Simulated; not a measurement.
Isolated molecules relaxed with PBE0-D4/def2-TZVP; ΔE leaves out vibrations. CBS: MP2 limit from def2 TZ/QZ plus the TZ coupled-cluster correction, frozen cores. Functionals use def2-TZVPP. For Se outer-core shells are correlated without core-valence functions, which leaves a few kJ/mol of doubt a bond. Scalar relativity is left out up to krypton. One conformer a species, not always the lowest.

`CC(=N)[SeH]` + `NC[SiH2]N` → `CN[SiH2]CN` + `N=C[SeH]`  (substitution at a C–C bond)

Task: Is it downhill or uphill in electronic energy at CCSD(T)/CBS, and by how much? (Best estimate.)

Result: the program gave: Uphill: ΔE = +73.2 kJ/mol.

Task: What do these levels give: PBE-D4, r2SCAN-D4, PBE0-D4, ωB97X-V, B2PLYP, r2SCAN, PBE0, HF/def2-TZVPP, CCSD(T)/def2-TZVPP, HF/CBS(def2), MP2/CBS(def2), CCSD/CBS(def2)? (Estimate.)

Result: the program gave: PBE-D4 70.6, r2SCAN-D4 75.7, PBE0-D4 70.9, ωB97X-V 67.7, B2PLYP 70.9, r2SCAN 76.2, PBE0 71.3, HF/def2-TZVPP 65.5, CCSD(T)/def2-TZVPP 71.2, HF/CBS(def2) 65.1, MP2/CBS(def2) 78.6, CCSD/CBS(def2) 71.5 kJ/mol.

Largest T1 diagnostic among the species: 0.012.

In def2-TZVPP, CCSD(T) changes the Hartree–Fock value by +5.7 kJ/mol (the triples alone add +1.7 kJ/mol) and MP2 changes it by +11.2 kJ/mol.

Wall times of runs on species here (6 to 15 atoms): PBE-D4/def2-TZVPP single point (4 runs), 1.4 to 4 s each; CCSD(T)/def2-TZVPP single point (4 runs), 23 s to 20 min each. They ran on 2 to 4 threads of Arm Neoverse V1 or Arm Neoverse V2. The hosts were shared, so the times are rough. The program was a development build.
